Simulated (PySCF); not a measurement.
A series of derivatives of [BH3-][n+]1ccccc1

Parent skeleton `[BH3-:1][n+:2]1[cH:3][cH:4][cH:5][cH:6][cH:7]1`; one hydrogen on atom 1 is replaced by X. Hydrogens on one atom are averaged.

PySCF calculation with shieldings: GIAO PBE0/pcSseg-1 and coordinates at the PBE0-D3(BJ)/def2-SVP level; no relativistic terms, gas phase, equivalent nuclei averaged, one computed conformer.

δ = σ(ref) − σ, references computed at the same level: 11B against BF3·OEt2; 15N vs NH3; 13C, 1H vs TMS.

Parent (X = H): B1 -15.0, N2 296.7, C3/C7 154.4, C4/C6 129.5, C5 142.7, H(B1) 3.19, H(C3)/H(C7) 8.94, H(C4)/H(C6) 7.35, H(C5) 7.77 ppm. Effects are Δδ = δ(X) − δ(H), positive for deshielding.

(1) Give Δδ (ppm) for X = BH2, CN, CH2CF3, NMe2, cBu, SCF3, CF=CF2.

(2) Which position responds most, and to which substituents?

Answers

(1) 
```tsv
X	SMILES	B1	N2	C3/C7	C4/C6	C5	H(B1)	H(C3)/H(C7)	H(C4)/H(C6)	H(C5)
BH2	B[BH2-][n+]1ccccc1	+9.1	+9.7	-2.4	+0.4	-1.3	+0.58	-0.20	+0.02	-0.03
CN	N#C[BH2-][n+]1ccccc1	-6.5	-18.6	-1.0	+0.9	+2.3	+0.23	+0.21	+0.22	+0.19
CH2CF3	FC(F)(F)C[BH2-][n+]1ccccc1	+3.4	-6.3	+0.8	+0.6	+2.2	-0.04	-0.03	+0.13	+0.16
NMe2	CN(C)[BH2-][n+]1ccccc1	+16.2	-21.8	-4.2	+0.2	-0.9	+0.26	-0.69	+0.17	-0.02
cBu	[BH2-](C1CCC1)[n+]1ccccc1	+10.1	+1.8	-1.3	+0.1	+0.5	-0.16	-0.09	+0.04	+0.04
SCF3	FC(F)(F)S[BH2-][n+]1ccccc1	+4.5	-8.0	-0.4	+0.5	+3.1	+0.70	+0.40	+0.19	+0.21
CF=CF2	FC(F)=C(F)[BH2-][n+]1ccccc1	+1.6	-14.5	+1.2	+0.8	+2.7	+0.41	-0.03	+0.16	+0.19
```

(2) N2: from -21.8 ppm with NMe2 to +9.7 ppm with BH2.

Experimental scales use liquid or dissolved standards, which lie at an offset from isolated NH3 (liquid NH3: subtract about 20 ppm). Unscaled 15N shifts of sp2 nitrogen come out 20 to 40 ppm too high even then.

Cost: 8 timed runs behind this (PBE0/pcSseg-1 NMR shielding; inputs of 15 to 25 atoms) took 19 to 79 s of wall time each (median 57 s), on one thread of various Arm Neoverse processors (where recorded). Some hosts were shared with other jobs, which can slow a run.
